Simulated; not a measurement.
Results of a calculation; reference values are marked as such.
Question: The mean radii <r> (bohr) of the occupied orbitals of an atom or ion are listed with their occupations. Code: a radial shooting solver on a logarithmic mesh with Libxc functionals. Model: Dirac Kohn-Sham, relativistic LDA (MacDonald-Vosko exchange, VWN5 correlation), spin-unpolarised, spherical densities, finite nucleus; Fermi nuclear charge, rms radius of each element as measured or else 0.836 A^(1/3) + 0.57 fm.

| orbital | occ. | <r> |
|---|---|---|
| 1s1/2 | 2 | 0.01537 |
| 2s1/2 | 2 | 0.06387 |
| 2p1/2 | 2 | 0.05219 |
| 2p3/2 | 4 | 0.06143 |
| 3s1/2 | 2 | 0.1659 |
| 3p1/2 | 2 | 0.1564 |
| 3p3/2 | 4 | 0.1732 |
| 3d3/2 | 4 | 0.1500 |
| 3d5/2 | 6 | 0.1550 |
| 4s1/2 | 2 | 0.3641 |
| 4p1/2 | 2 | 0.3639 |
| 4p3/2 | 4 | 0.3988 |
| 4d3/2 | 4 | 0.3998 |
| 4d5/2 | 6 | 0.4107 |
| 4f5/2 | 6 | 0.4123 |
| 4f7/2 | 8 | 0.4180 |
| 5s1/2 | 2 | 0.7760 |
| 5p1/2 | 2 | 0.8129 |
| 5p3/2 | 4 | 0.8854 |
| 5d3/2 | 4 | 0.9955 |
| 5d5/2 | 2 | 1.019 |

Name the element and its charge. Open shells, if any, fill j = l - 1/2 first.

Answer: Z = 85, astatine, charge +11: At11+ in [Xe] 4f14 5d6. The 1s radius gives Z: for a bare nucleus <r> = (2 gamma + 1)/(2Z) with gamma = sqrt(1 - (Z/c)^2), 0.01511 bohr for Z = 85, and screening makes it slightly larger (0.01537 here). The occupations add up to 74, and the charge is Z minus that.

Timing: the run behind this took 0.14 s on one thread (processor not recorded).
